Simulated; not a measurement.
Species: Ra. Configuration: [Rn] 7s2 (the NIST ground configuration).

Method: non-relativistic Kohn-Sham, LDA (Slater exchange, Perdew-Wang correlation), spin-polarised, spherical densities, point nucleus; relativity is left out, which matters for an element this heavy; computed with a radial shooting solver on a logarithmic mesh with Libxc functionals.

Energy parts (eV):
total: -628274.23
kinetic: 628089.62
electron-nucleus: -1491740.57
Hartree: 246142.40
exchange-correlation: -10765.69

Orbitals (lengths in bohr, moments of r in powers of bohr; r(90%) holds 90 % of the orbital's charge):
orbital  occ.  eigenvalue (eV)      <r>       <r^4>  r(90%)      <r^2>
1s          2        -91504.73  0.01720   3.929e-07  0.0306  0.0003951
2s          2        -15703.72  0.07210  0.00006198   0.110   0.006089
2p          6        -15170.71  0.06082  0.00003850  0.0981   0.004475
3s          2        -3881.222   0.1803    0.002027   0.262    0.03699
3p          6        -3622.464   0.1711    0.001766   0.254    0.03382
3d         10        -3137.645   0.1486    0.001140   0.229    0.02571
4s          2        -939.4842   0.3885     0.04099   0.554     0.1697
4p          6        -822.3550   0.3889     0.04269   0.560     0.1713
4d         10        -604.3079   0.3876     0.04595   0.573     0.1727
4f         14        -304.2463   0.3806     0.05243   0.592     0.1702
5s          2        -194.2586   0.8206      0.7966    1.16     0.7520
5p          6        -150.9399   0.8626       1.002    1.23     0.8348
5d         10         -76.7251   0.9853       1.866    1.44      1.104
6s          2         -28.6042    1.876       22.46    2.67      3.935
6p          6         -17.2668    2.144       40.64    3.10      5.182
7s          2          -3.0964    5.146        1340    7.48      29.79

The highest occupied level is 7s at -3.096 eV. Summed over all electrons, <r^2> = 122.1 bohr^2, which gives a Langevin (diamagnetic) susceptibility term of -96.7 x 10^-6 cm^3/mol.

Cost: the calculation behind this took 0.26 s of wall time on one thread (processor not recorded).
